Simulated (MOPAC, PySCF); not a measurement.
[Mo(CO)5(H2O)], neutral singlet in the gas phase. 

Cartesian coordinates (Å):
```xyz
14

Mo    -0.2115    -0.1363    -0.0573
O      2.9125    -0.3045     0.1699
C      1.7496    -0.2437     0.0853
O      0.1223     3.0477    -0.2703
C     -0.0368     1.8972    -0.1962
O     -0.3042     0.0778     3.1451
C     -0.3055     0.0028     1.9847
O      0.1328    -0.3989    -3.2395
C     -0.0270    -0.3016    -2.0921
O     -0.2876    -3.3436     0.1776
C     -0.2970    -2.1864     0.0900
O     -2.5527    -0.0265    -0.2300
H     -2.7971     0.4734    -1.0329
H     -2.9101     0.5042     0.5081
```
Charge 0, multiplicity 1.

All levels are single points at this geometry (BP86-D3(BJ)/def2-SVP); Pople sets use spherical d functions. Orbital energies aren't observables, and empty levels follow the basis.

| level | HOMO (eV) | LUMO (eV) | gap (eV) | dipole (D) | vertical IE, Delta-SCF (eV) |
|---|---|---|---|---|---|
| PBE-D3(BJ)/def2-TZVP in PySCF | -5.65 | -3.31 | 2.34 | 5.46 | – |
| TPSSh-D3(BJ)/def2-TZVP in PySCF | -6.01 | -2.89 | 3.12 | 5.60 | – |
| B3LYP/6-311+G** (LANL2DZ on Mo) in PySCF | -6.52 | -2.79 | 3.72 | 5.48 | – |
| B3LYP/6-31G* (LANL2DZ on Mo) in PySCF | -6.17 | -2.41 | 3.76 | 5.43 | 8.01 |
| BP86/6-31G* (LANL2DZ on Mo) in PySCF | -5.55 | -3.04 | 2.51 | 5.33 | – |
| M06-2X/6-31G* (LANL2DZ on Mo) in PySCF | -7.32 | -1.36 | 5.96 | 5.39 | – |
| SVWN5/6-31G* (LANL2DZ on Mo) in PySCF | -5.67 | -3.23 | 2.44 | 5.37 | – |
| PM6 in MOPAC | -8.24 | 0.23 | 8.47 | 6.96 | – |
| PM7 in MOPAC | -9.08 | 0.02 | 9.10 | 6.04 | – |
